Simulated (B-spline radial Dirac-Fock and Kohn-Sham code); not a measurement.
## Auger decay of the L3 hole in No³⁺

System: nobelium as No³⁺, [Rn] 5f13, inside a Watson sphere of charge -3 and radius 2 Å (a model of the Madelung potential; inside it an electron's potential energy is raised by 21.6 eV).

The computed values come from a radial atomic solver: independent-particle radiative and Coulomb Auger rates from relativistic LDA hole-state orbitals, with Dirac-Fock energies. Kinetic energies are configuration averages from the vacuum level; the two-hole energies are estimated from single-hole states.

```tsv
transition	kinetic energy (eV)	width (meV)	share (%)
L3-M1M3	8350.2	167	3.2
L3-M2M3	8780.5	287	5.5
L3-M1M5	9299.3	72.1	1.4
L3-M2M5	9736.5	83.7	1.6
L3-M3M3	10314.0	296	5.7
L3-M3M4	10987.3	340	6.6
L3-M3M5	11281.2	406	7.9
L3-M4M5	11942.1	881	17.0
L3-M5M5	12232.8	536	10.4
L3-M3N3	14599.1	129	2.5
L3-M3N4	14920.7	82.9	1.6
L3-M3N5	14996.8	97.3	1.9
L3-M5N3	15564.2	73.9	1.4
L3-M4N5	15676.2	149	2.9
L3-M5N4	15886.4	181	3.5
L3-M5N5	15963.7	210	4.1
```

The listed channels hold 77 % of the non-radiative rate. Summed by principal shells, of 5.17 eV in all: LMM 61.1 %, LMN 28.0 %, LMO 6.1 %, LNN 2.9 %, LNO 1.3 %, LMP 0.4 %.
